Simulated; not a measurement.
Mn2+, configuration [Ar] 3d(up 3, down 2) (spins set by hand, not the high-spin state).

Method: scalar-relativistic Kohn-Sham, PBEsol, spin-polarised, spherical densities, finite nucleus; Fermi nuclear charge, rms radius 3.7057 fm; computed with a radial shooting solver on a logarithmic mesh with Libxc functionals.

Energy parts (hartree):
part                       energy
total                 -1156.29027
kinetic                1168.93934
electron-nucleus      -2746.68902
Hartree                 471.87369
exchange-correlation    -50.41428

Orbitals (lengths in bohr, moments of r in powers of bohr; <r^-3> diverges for s and p1/2):
orbital  occ.  eigenvalue (hartree)  <r^-3>
1s down     1             -236.6857       -
1s up       1             -236.6856       -
2s up       1             -27.95914       -
2s down     1             -27.94267       -
2p up       3             -23.79331   417.8
2p down     3             -23.78077   418.2
3s up       1              -3.81836       -
3s down     1              -3.77986       -
3p up       3              -2.67354   51.32
3p down     3              -2.63565   51.14
3d up       3              -0.90875   4.244
3d down     2              -0.87342   4.192

The highest occupied level is 3d down at -23.767 eV. The density falls to 0.001 e/bohr^3 at r = 3.09 bohr. The spin density at the nucleus is -0.2770 e/bohr^3 (1s -0.0075, 2s -0.4751, 3s 0.2056). Spin moment in Bohr magnetons: 1. The electron density at the nucleus is 1.322e+04 e/bohr^3 (large components only). Summed over all electrons, <r^2> = 16.60 bohr^2, which gives a Langevin (diamagnetic) susceptibility term of -13.1 x 10^-6 cm^3/mol.

Timing: the run behind this took 0.17 s of wall time on one thread (processor not recorded).
